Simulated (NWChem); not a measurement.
```csv
,SMILES,formula,geometry optimised at
A,CNBF,CH5BFN,B3LYP/6-31G* (spherical d)
B,C[NH][In]([Cl])[Cl],CH4Cl2InN,PBE0/def2-SVP
C,[F][Bi]([Br])[Br],BiBr2F,PBE-D3(BJ)/def2-SVP
D,[SiH3][O][Be][Br],BeSiH3OBr,PBE-D3(BJ)/def2-SVP
```

Task: Rank by dipole moment, lowest first, as NWChem gives it at LDA (Slater exchange, VWN5)/def2-SVP; def2 core potentials past Kr. Flexible species stand in one conformer each, which need not be the lowest.

Result: D (1.32 D), A (2.61 D), B (3.19 D), C (3.63 D)
